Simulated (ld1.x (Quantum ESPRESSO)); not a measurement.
# Pseudopotential generation for Cf (Z = 98): TM, PBEsol, scalar-relativistic.

Input for ld1.x (Quantum ESPRESSO) 7.5:

```
&input
   title='Cf', zed=98., rel=1, dft='PBESOL', iswitch=3,
   config='[Rn] 5f10 6d0 7s2 7p0',
   nld=4, rlderiv=4.55, eminld=-6.0, emaxld=5.0, deld=0.02
 /
 &inputp
   pseudotype=2, tm=.true., lloc=2,
   nlcc=.true., rcore=0.75,
   file_pseudopw='Cf.UPF', file_wfcaegen='ae.wfc', file_wfcncgen='nc.wfc', file_beta='beta', file_chi='chi'
 /
4
6S  1  0   2.00   0.00  2.35  2.35  0.0
6P  2  1   6.00   0.00  2.75  2.75  0.0
5F  4  3  10.00   0.00  1.30  1.30  0.0
6D  3  2   0.00   0.00  4.20  4.20  0.0
 &test
   configts(1)='5f10 6s2 6p6 6d0 7s2 7p0'
 /
```

Command:

```bash
ld1.x < Cf.in > Cf.out
```

Output (shortened: banner, matrices, multipoles, cross overlaps and the repeated all-electron block are left out):

```
[... start of the log left out ...]
       r < 0.75 : rho core = a sin(br)/r    a=  66.90  b=   3.27

      Integrated core pseudo-charge :  25.43

      Wfc   6S  rcut= 2.375  Using Troullier-Martins method

      Wfc   6P  rcut= 2.759  Using Troullier-Martins method

      Wfc   5F  rcut= 1.303  Using Troullier-Martins method

     ------------------- End of pseudopotential generation -------------------

     Computing logarithmic derivative in   4.57818

       Warning: n=4, l=3 expected 0 nodes, found 1
       Setting wfc to zero for this iteration
       (This warning will only be printed once per wavefunction)

       Warning: n=1, l=0 expected 0 nodes, found 1
       Setting wfc to zero for this iteration
       (This warning will only be printed once per wavefunction)

       Warning: n=2, l=1 expected 0 nodes, found 1
       Setting wfc to zero for this iteration
       (This warning will only be printed once per wavefunction)

       Warning: n=2, l=0 expected 1 nodes, found 2
       Setting wfc to zero for this iteration
       (This warning will only be printed once per wavefunction)

 %%%%%%%%%%%%%%%%%%%%%%%%%%%%%%%%%%%%%%%%%%%%%%%%%%%%%%%%%%%%%%%%%%%%%%%%%%%%%%
     Error in routine run_pseudo (1):
     Errors in PS-KS equation
 %%%%%%%%%%%%%%%%%%%%%%%%%%%%%%%%%%%%%%%%%%%%%%%%%%%%%%%%%%%%%%%%%%%%%%%%%%%%%%

     stopping ...
```

The run stopped because the pseudo-atom solver did not find the valence states with the expected number of nodes, which is the usual sign of a ghost state.

The run took about 0.67 s on one core of a shared server CPU.
